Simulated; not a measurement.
Reactions of `C[SiH2][Al]([CH3])[OH]`.

Computed with an electronic-structure code on PBE0-D4/def2-TZVP structures; ΔE is electronic, products minus reactants. CBS: MP2 limit from def2 TZ/QZ plus the TZ coupled-cluster correction, frozen cores. This one scheme is used for every species. Functionals use def2-TZVPP. B3LYP here is the variant with VWN-RPA as its local correlation; programs differ in this. Triplets are unrestricted, without spin–orbit coupling. def2 core potentials past Kr. For Br, Ga, In, Se outer-core shells are correlated without core-valence functions, which leaves a few kJ/mol of doubt a bond. Scalar relativity is left out up to krypton. Each species was taken in one conformer, which may not be the lowest. Close contacts that the SMILES don't draw, and that count in the energies: Ga···O 2.10 Å in `[CH3][Al]([OH])[Se][GaH2]`.

```
                                                                                     reaction  CCSD(T)/CBS(def2) (kJ/mol)
                           `C[SiH2][Al]([CH3])[OH]` + H₂S → `[CH3][Al]([OH])[SH]` + `C[SiH3]`                           ?
                       `C[SiH2][Al]([CH3])[OH]` → `[CH2]` (triplet) + `[CH3][Al]([OH])[SiH3]`                         469
           `C[SiH2][Al]([CH3])[OH]` + `[GaH2][SeH]` → `[CH3][Al]([OH])[Se][GaH2]` + `C[SiH3]`                        -166
`C[SiH2][Al]([CH3])[OH]` + `[CH3][In]([OH])[Cl]` → `C[O][In]([CH3])[Cl]` + `C[SiH2][AlH][OH]`                           ?
                              `C[SiH2][Al]([CH3])[OH]` + H–F → `[CH3][Al]([OH])[SiH2]F` + CH₄                           ?
                                `C[SiH2][Al]([CH3])[OH]` + H₂ → `[CH3][Al]([OH])[SiH3]` + CH₄                         -35
                                    `C[SiH2][Al]([CH3])[OH]` + H₂ → `[CH3][AlH][SiH2]C` + H₂O                         126
                       `C[SiH2][Al]([CH3])[OH]` + `N=CF` → `C[SiH2]/N=C/F` + `[CH3][AlH][OH]`                         -55
            `C[SiH2][Al]([CH3])[OH]` + `OC[SiH2]Br` → `[CH3][Al]([OH])[SiH2]O` + `CC[SiH2]Br`                        -140
                   `C[SiH2][Al]([CH3])[OH]` + `N[SiH3]` → `C[SiH2]N[SiH3]` + `[CH3][AlH][OH]`                         -62
```

(1) Fill in the missing values. (Estimate.)

Largest T1 diagnostic: 0.014, for `C[O][In]([CH3])[Cl]`.

## Answers

(1) Computed: `C[SiH2][Al]([CH3])[OH]` + H₂S → `[CH3][Al]([OH])[SH]` + `C[SiH3]`: -121.8 kJ/mol; `C[SiH2][Al]([CH3])[OH]` + `[CH3][In]([OH])[Cl]` → `C[O][In]([CH3])[Cl]` + `C[SiH2][AlH][OH]`: +98.9 kJ/mol; `C[SiH2][Al]([CH3])[OH]` + H–F → `[CH3][Al]([OH])[SiH2]F` + CH₄: -127.9 kJ/mol.

Wall-clock times of runs on species here (2 to 14 atoms): PBE0-D4/def2-TZVPP single point (25 runs), 0.05 to 7 s each on 2 to 4 threads, plus one NVIDIA H100 GPU for one of the runs; PBE0-D4/def2-TZVP relaxation (25 runs), 0.15 s to 2.4 min each on 2 to 4 threads, plus one NVIDIA H100 GPU for one of the runs; CCSD(T)/def2-TZVPP single point (25 runs), 0.1 s to 8.5 min each on 2 to 4 threads, plus one NVIDIA H100 GPU for one of the runs; PBE0-D4/def2-TZVP vibrational analysis (23 runs), 0.15 s to 4.7 min each on 2 to 4 threads, plus one NVIDIA H100 GPU for one of the runs. They ran on various AMD EPYC, Arm Neoverse and Intel Xeon processors (where recorded). Some hosts and some GPUs were shared with other jobs. The program was a development build.
